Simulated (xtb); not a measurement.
xtb input (GFN2-xTB):

```bash
xtb mol.xyz --gfn 2 --ohess tight --chrg -1 --uhf 0
```
mol.xyz:
```
4

I     -1.79807932     0.74904540     0.21719915
C     -0.04034689    -0.44275039     0.20574676
I      1.82598768     0.73647128     0.16555854
H      0.01152536    -1.03116106    -0.63573365
```

Output:

```
           -------------------------------------------------
          |                Calculation Setup                |
           -------------------------------------------------

           -------------------------------------------------
          |                 G F N 2 - x T B                 |
           -------------------------------------------------

        Reference                      10.1021/acs.jctc.8b01176
      * Hamiltonian:
        H0-scaling (s, p, d)           1.850000    2.230000    2.230000
        zeta-weighting                 0.500000
      * Dispersion:
        s8                             2.700000
        a1                             0.520000
        a2                             5.000000
        s9                             5.000000
      * Repulsion:
        kExp                           1.500000    1.000000
        rExp                           1.000000
      * Coulomb:
        alpha                          2.000000
        third order                    shell-resolved
        anisotropic                    true
        a3                             3.000000
        a5                             4.000000
        cn-shift                       1.200000
        cn-exp                         4.000000
        max-rad                        5.000000

          ...................................................
          :                      SETUP                      :
          :.................................................:
          :  # basis functions                  25          :
          :  # atomic orbitals                  23          :
          :  # shells                            9          :
          :  # electrons                        20          :
          :  max. iterations                   250          :
          :  Hamiltonian                  GFN2-xTB          :
          :  restarted?                      false          :
          :  GBSA solvation                  false          :
          :  PC potential                    false          :
          :  electronic temp.          300.0000000     K    :
          :  accuracy                    1.0000000          :
          :  -> integral cutoff          0.2500000E+02      :
          :  -> integral neglect         0.1000000E-07      :
          :  -> SCF convergence          0.1000000E-05 Eh   :
          :  -> wf. convergence          0.1000000E-03 e    :
          :  Broyden damping             0.4000000          :
          :  net charge                         -1          :
          :  unpaired electrons                  0          :
          ...................................................

 iter      E             dE          RMSdq      gap      omega  full diag
   1    -10.4623007 -0.104623E+02  0.128E+01    3.31       0.0  T
   2    -10.4693449 -0.704422E-02  0.519E+00    3.07       1.0  T
   3    -10.4688821  0.462757E-03  0.474E+00    3.26       1.0  T
   4    -10.4786504 -0.976830E-02  0.144E+00    3.12       1.0  T
   5    -10.4792401 -0.589668E-03  0.451E-01    3.13       1.0  T
   6    -10.4793210 -0.809470E-04  0.202E-01    3.12       1.0  T
[...]
     1  53 I    0.982 --     2 C    0.968
     2   6 C    2.938 --     4 H    1.002     3 I    0.969     1 I    0.968
     3  53 I    0.982 --     2 C    0.969
     4   1 H    0.997 --     2 C    1.002
 ---------------------------------------------------------------------------

Topologies differ in total number of bonds
Writing topology from bond orders to xtbtopo.mol

molecular dipole:
                 x           y           z       tot (Debye)
 q only:       -0.005      -0.892      -0.260
   full:       -0.013      -1.309      -0.742       3.825
molecular quadrupole (traceless):
                xx          xy          yy          xz          yz          zz
 q only:       -8.398       0.060       2.879       0.143      -0.593       5.519
  q+dip:      -15.945       0.112       5.044       0.279       0.143      10.902
   full:      -14.247       0.105       5.036       0.246       0.316       9.211

           -------------------------------------------------
          |                Geometry Summary                 |
           -------------------------------------------------

      molecular mass/u    :      266.8276204
   center of mass at/Å    :        0.0048460       0.6965626       0.1654632
  moments of inertia/u·Å² :        0.2286830E+02   0.8506060E+03   0.8714824E+03
rotational constants/cm⁻¹ :        0.7371614E+00   0.1981838E-01   0.1934363E-01

           -------------------------------------------------
          |               Frequency Printout                |
           -------------------------------------------------
 projected vibrational frequencies (cm⁻¹)
eigval :       -0.00    -0.00    -0.00    -0.00     0.00     0.00
eigval :      108.14   448.34   454.75   955.19  1186.50  2708.03
 reduced masses (amu)
   1: 14.57   2:119.46   3:125.89   4:123.94   5:121.12   6:125.28   7:122.77   8: 19.86
   9: 21.24  10:  2.77  11:  1.74  12:  1.85
 IR intensities (km·mol⁻¹)
   1:  1.59   2:  2.46   3:  1.63   4:  1.44   5:  3.64   6:  2.51   7:  0.08   8: 44.45
   9:  0.59  10:  0.32  11: 63.99  12:156.62
 Raman intensities (Ä⁴*amu⁻¹)
   1:  0.00   2:  0.00   3:  0.00   4:  0.00   5:  0.00   6:  0.00   7:  0.00   8:  0.00
   9:  0.00  10:  0.00  11:  0.00  12:  0.00
 output can be read by thermo (or use thermo option).
 writing <g98.out> molden fake output.
 recommended (thermochemical) frequency scaling factor: 1.0
           -------------------------------------------------
          |             Thermodynamic Functions             |
           -------------------------------------------------

cs  symmetry found (for desy threshold:  0.10E+00) used in thermo

          ...................................................
          :                      SETUP                      :
          :.................................................:
          :  # frequencies                           6      :
          :  # imaginary freq.                       0      :
          :  linear?                             false      :
          :  only rotor calc.                    false      :
          :  symmetry                               cs      :
          :  rotational number                       1      :
          :  scaling factor                  1.0000000      :
          :  rotor cutoff                   50.0000000 cm⁻¹ :
          :  imag. cutoff                  -20.0000000 cm⁻¹ :
          :.................................................:
Note: The following floating-point exceptions are signalling: IEEE_DENORMAL
normal termination of xtb

    mode    ω/cm⁻¹     T·S(HO)/kcal·mol⁻¹    T·S(FR)/kcal·mol⁻¹   T·S(vib)
   ------------------------------------------------------------------------
       1    108.14    -0.98451 ( 95.63%)    -0.82795 (  4.37%)    -0.97767
   ------------------------------------------------------------------------

   temp. (K)  partition function   enthalpy   heat capacity  entropy
                                   cal/mol     cal/K/mol   cal/K/mol   J/K/mol
 298.15  VIB   3.17                  819.348      5.260      5.018
         ROT  0.315E+06              888.752      2.981     28.137
         INT  0.997E+06             1708.100      8.241     33.155
         TR   0.422E+28             1481.254      4.968     42.624
         TOT                        3189.3543    13.2087    75.7789   317.0590

       T/K    H(0)-H(T)+PV         H(T)/Eh          T*S/Eh         G(T)/Eh
   ------------------------------------------------------------------------
    298.15    0.508256E-02    0.184348E-01    0.360050E-01   -0.175702E-01
   ------------------------------------------------------------------------

         :::::::::::::::::::::::::::::::::::::::::::::::::::::
         ::                  THERMODYNAMIC                  ::
         :::::::::::::::::::::::::::::::::::::::::::::::::::::
         :: total free energy         -10.468733381793 Eh   ::
         ::.................................................::
         :: total energy              -10.451163141472 Eh   ::
         :: zero point energy           0.013352209223 Eh   ::
         :: G(RRHO) w/o ZPVE           -0.030922449543 Eh   ::
         :: G(RRHO) contrib.           -0.017570240320 Eh   ::
         :::::::::::::::::::::::::::::::::::::::::::::::::::::

optimized geometry written to: xtbopt.xyz

           -------------------------------------------------
          | TOTAL ENERGY              -10.451163141472 Eh   |
          | TOTAL ENTHALPY            -10.432728372724 Eh   |
          | TOTAL FREE ENERGY         -10.468733381793 Eh   |
          | GRADIENT NORM               0.000620741571 Eh/α |
          | HOMO-LUMO GAP               3.489517161832 eV   |
           -------------------------------------------------

------------------------------------------------------------------------
------------------------------------------------------------------------
 total:
 SCF:
 ANC optimizer:
 analytical hessian:
```

It need not be the lowest isomer of its formula. Whether it binds its extra electron was not tested at this geometry.
